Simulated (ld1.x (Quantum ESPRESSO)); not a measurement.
**Ca RRKJ: all-electron and pseudo phase curves**

```json
{
 "Element": "Ca (Z = 20)",
 "Generator": "ld1.x (Quantum ESPRESSO) 7.5",
 "Type": "norm-conserving RRKJ (Kleinman–Bylander form)",
 "Functional": "Wu–Cohen",
 "Relativity": "scalar-relativistic",
 "Frozen core": "[Ne]",
 "Valence charge": "10",
 "Reference configuration": "3s2 3p6 3d0 4s2 4p0",
 "Partial waves": "3p (bound): rc 1.95 bohr; 3d (bound, empty): rc 2.35 bohr; 3s (bound): rc 1.80 bohr",
 "Local potential": "the s channel",
 "Core correction": "Bessel-smoothed model core, default radius (core density twice the valence density)"
}
```

Occupied shells without a wave of their own: 4s. They enter only through the test configuration that unscreens the potential, and ld1.x also counts them in the model core charge.

The phase is arctan(r·u′/u) with u = r·R(r), unwrapped; energies in Ry, scanned from -5 to 5 Ry. A pole is an energy at which the radial function vanishes at the test radius. The pseudo phase is shifted by a multiple of π to meet the all-electron one at the reference energy, and phase errors are pseudo minus all-electron; the curves can meet again beyond the range given. Levels narrower than the energy grid can be missing from the lists of poles.

Task: For each channel, where are the poles, and over which energies does the pseudopotential scatter like the atom?

Result:

| channel | radius (bohr) | reference energy (Ry) | poles, all-electron | poles, pseudo | unbroken range about the reference energy with phases within 0.05 rad | phase error 1 Ry above the reference energy (rad) |
| --- | --- | --- | --- | --- | --- | --- |
| s | 2.55 | -3.45 | -3.37, 3.48 | -3.37, 2.51 | below -0.7 | -0.003 |
| p | 2.55 | -2.06 | -1.89, 4.37 | -1.89, 3.91 | below 0.4 | -0.004 |
| d | 2.55 | -0.14 | 0.39 | 0.40 | below 1.5 | +0.013 |

The potential misses its own reference levels by up to 0.4 eV. ld1.x takes every shell without a wave as core, so the model core holds the 4s electrons as well and exchange and correlation see them twice. This cancels in the reference configuration, but the file is broken for other ones, and its errors say nothing about a proper core correction.

Phases in the d channel:

```csv
E (Ry),all-electron,pseudo
-5.00,1.395,1.395
-4.48,1.385,1.385
-3.96,1.373,1.373
-3.44,1.359,1.359
-2.92,1.340,1.340
-2.40,1.314,1.314
-1.88,1.277,1.277
-1.36,1.214,1.214
-0.84,1.069,1.071
-0.32,0.263,0.266
0.20,-1.437,-1.434
0.72,-1.705,-1.695
1.24,-1.859,-1.832
1.76,-2.073,-1.994
2.28,-2.627,-2.310
2.80,-3.797,-3.125
3.32,-4.322,-4.003
3.84,-4.508,-4.342
4.36,-4.602,-4.488
4.88,-4.662,-4.569
```

Time and hardware: the calculation behind this took 1.9 s of wall time on one thread (processor not recorded).
